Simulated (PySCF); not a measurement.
CH8ClNSi2, SMILES C[Si@@H](Cl)N[SiH3].

Coordinates come from a PBE-D3(BJ)/def2-SVP optimisation. The structure was generated by enumeration; whether it is a known compound was not checked. One conformer was computed; it need not be the lowest.

Vertical ionisation energy (IE) and electron affinity (EA) in eV. Rows of orbital energies are one-electron estimates. Where ΔSCF, EOM or ADC give a negative EA the extra electron is unbound and the value depends on the basis.

```
level                                           IE    EA
--------------------------------------------  ----  ----
−ε(HOMO), −ε(LUMO), M06-2X/def2-TZVP (PySCF)     ?     ?
−ε(HOMO), −ε(LUMO), PBE/def2-TZVP (PySCF)     6.46  0.76
```

Problem. Complete the blanks. (The exact figures need the calculation; the answer reports its results.)

Solution. 
- −ε(HOMO), −ε(LUMO), M06-2X/def2-TZVP (PySCF), IE: 9.12
- −ε(HOMO), −ε(LUMO), M06-2X/def2-TZVP (PySCF), EA: -0.80
